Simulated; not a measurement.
Species: the technetium ion Tc+. Configuration: [Kr] 4d3 5s1 6s2 (not the ground configuration). Calculated with a radial shooting solver on a logarithmic mesh with Libxc functionals: scalar-relativistic Kohn-Sham, PBE, spin-polarised, spherical densities, finite nucleus; open shells are filled with parallel spins first (spin-orbit coupling, left out, can overturn this in heavy ions); Fermi nuclear charge, rms radius 4.4112 fm.

Normalised radial functions P(r) = r R(r), r in bohr:

```
   r/bohr * 4d down, o 5s down, + 6s up (the largest magnitude, 0.873, reaches the edge; | marks zero, & curves that meet)
 0.002919                             *&
 0.003956                             *&
 0.005361                             *+o
 0.007324                             *+o
 0.009926                             *+ o
  0.01345                             *+ o
  0.01823                             *+ o
  0.02491                             *+o
  0.03376                             *&
  0.04575                             &*
    0.062                          o +| *
  0.08471                        o  + |   *
   0.1148                        o  + |      *
   0.1556                           o+|         *
   0.2109                             | +o         *
   0.2881                             |   +  o     *
   0.3904                             | +  o  *
   0.5291                          o& |
   0.7171              *   o     +    |
   0.9796    *               o    +   |
    1.328  *                          | +o
    1.799        *                    |       +        o
    2.439                 *           |      +              o
    3.332                        *+   |               o
    4.515               +            *|       o
    6.119              +              * o
    8.293                     +       &
    11.33                           + &
    15.35                             &
```

4d down (empty): eigenvalue -26.328 eV, 1 radial node at r = 0.501 bohr, <r> = 1.48 bohr, 90 % of the charge inside 2.29 bohr. 5s down (empty): eigenvalue -18.019 eV, 4 radial nodes at r = 0.0433, 0.173, 0.479, 1.24 bohr, <r> = 2.66 bohr, 90 % of the charge inside 3.88 bohr. 6s up: eigenvalue -6.425 eV, 5 radial nodes at r = 0.0433, 0.173, 0.477, 1.20, 3.03 bohr, <r> = 5.71 bohr, 90 % of the charge inside 7.98 bohr.

Run time: the calculation behind this took 0.25 s of wall time on one thread (processor not recorded).
